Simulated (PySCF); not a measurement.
**Au(CH3)(H2S)2 at several levels of theory**

Computed with PySCF 2.14.0 (density fitting, no spin-orbit coupling) at the geometry relaxed with PBE0:

```xyz
11
Au(CH3)(H2S)2 (singlet)
Au    0.5213   -0.2456   -0.0025
C     2.4255    0.4697    0.0324
H     2.5152    1.3779   -0.5848
H     2.7237    0.7181    1.0634
H     3.1225   -0.2878   -0.3606
S    -2.5047    2.6047   -0.3428
H    -1.6954    2.6800    0.7361
H    -1.4491    2.5143   -1.1806
S    -1.7753   -1.0922   -0.0963
H    -2.0607   -1.2230    1.2197
H    -2.3894    0.1284   -0.1906
```

```json
{"level": "PBE0", "basis": "Au def2-SVP with ECP60, C def2-SVP, H def2-SVP, S def2-SVP", "state": "singlet", "HOMO (eV)": "-6.49", "gap (eV)": "6.39", "charge on Au1 (e)": "-0.15", "dipole about the centre of mass (D)": "3.30", "largest force component (eV/Å)": "0.02"}
{"level": "BLYP", "basis": "the same", "state": "singlet", "HOMO (eV)": "-5.32", "gap (eV)": "4.51", "charge on Au1 (e)": "-0.24", "dipole about the centre of mass (D)": "3.21", "largest force component (eV/Å)": "0.52"}
{"level": "PBE0", "basis": "Au def2-TZVP with ECP60, C def2-TZVP, H def2-TZVP, S def2-TZVP", "state": "singlet", "HOMO (eV)": "-6.56", "gap (eV)": "6.09", "charge on Au1 (e)": "0.03", "dipole about the centre of mass (D)": "3.25", "largest force component (eV/Å)": "0.33"}
{"level": "PBE0", "basis": "Au x2c-SVPall, C x2c-SVPall, H x2c-SVPall, S x2c-SVPall", "state": "singlet", "HOMO (eV)": "-6.55", "gap (eV)": "6.48", "charge on Au1 (e)": "-0.14", "dipole about the centre of mass (D)": "3.29", "largest force component (eV/Å)": "0.44"}
```

Charges are Mulliken's, which hang on the basis. The relaxation used the grid (50, 194), these runs (75, 302) or, all-electron (x2c bases, spin-free X2C Hamiltonian), (99, 590).

Q: A further run in the first row's basis gives HOMO (eV) -5.89, gap (eV) 5.44, charge on Au1 (e) -0.17, dipole about the centre of mass (D) 3.18, largest force component (eV/Å) 0.18. Which level was it?
A. TPSSh
B. B3LYP
C. BP86

A: A. The others give HOMO -5.62 eV (BP86); -6.28 eV (B3LYP).

In the first row's basis the gap widens with exact exchange: 4.5 to 4.6 eV for BLYP, BP86 (none); 5.4 to 6.4 eV for TPSSh, B3LYP, PBE0 (a fixed share).

Some metal–ligand contacts ended over 25 % longer than in the template from which the work began, so those ligands are loosely bound or lost. A frequency check found unstable modes (2, the lowest at -58 cm⁻¹), so the relaxed geometry is probably a saddle point.

Time and hardware: 7 timed runs behind this (inputs of 11 atoms) took 6.7 to 43 s of wall time each (median 11 s), on 2 threads of Arm Neoverse V1. The hosts were shared with other jobs.
